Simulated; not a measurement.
Values are calculated unless marked as measured or tabulated.
All-electron atom: Sb III in [Kr] 4d9.75 5s2 5p1 6p0.25 (fractional occupations, a model configuration). Code: a radial shooting solver on a logarithmic mesh with Libxc functionals. Model: Dirac Kohn-Sham, LDA (Slater exchange, Perdew-Wang correlation), spin-unpolarised, spherical densities, finite nucleus; open shells are shared between the two j in proportion to 2j + 1; Fermi nuclear charge, rms radius 4.6802 fm.

Unscreened Slater integrals over Kohn-Sham orbitals (cm^-1). Large and small components are both included. Empty in this configuration: 6s1/2.

\begin{tabular}{lr}
integral & value \\ \hline
F0(6p3/2,6p3/2) & 34744 \\
F2(6p3/2,6p3/2) & 18966 \\
F0(6p3/2,6p1/2) & 35135 \\
G2(6p3/2,6p1/2) & 19113 \\
F0(6p3/2,5p3/2) & 43247 \\
F2(6p3/2,5p3/2) & 12581 \\
G0(6p3/2,5p3/2) & 2718.6 \\
G2(6p3/2,5p3/2) & 3782.5 \\
F0(6p3/2,5p1/2) & 43457 \\
G2(6p3/2,5p1/2) & 3832.0 \\
F0(6p3/2,6s1/2) & 37525 \\
G1(6p3/2,6s1/2) & 22686 \\
F0(6p1/2,6p1/2) & 35548 \\
F0(6p1/2,5p3/2) & 44096 \\
G2(6p1/2,5p3/2) & 3816.6 \\
F0(6p1/2,5p1/2) & 44313 \\
G0(6p1/2,5p1/2) & 2761.2 \\
F0(6p1/2,6s1/2) & 38081 \\
G1(6p1/2,6s1/2) & 24040 \\
F0(5p3/2,5p3/2) & 80437 \\
F2(5p3/2,5p3/2) & 43559 \\
F0(5p3/2,5p1/2) & 81759 \\
G2(5p3/2,5p1/2) & 44104 \\
F0(5p3/2,6s1/2) & 50355 \\
G1(5p3/2,6s1/2) & 5578.6 \\
F0(5p1/2,5p1/2) & 83172 \\
F0(5p1/2,6s1/2) & 50634 \\
G1(5p1/2,6s1/2) & 5113.6 \\
F0(6s1/2,6s1/2) & 41631 \\
\end{tabular}

Time and hardware: the run behind this took 0.13 s of wall time on one thread (processor not recorded).
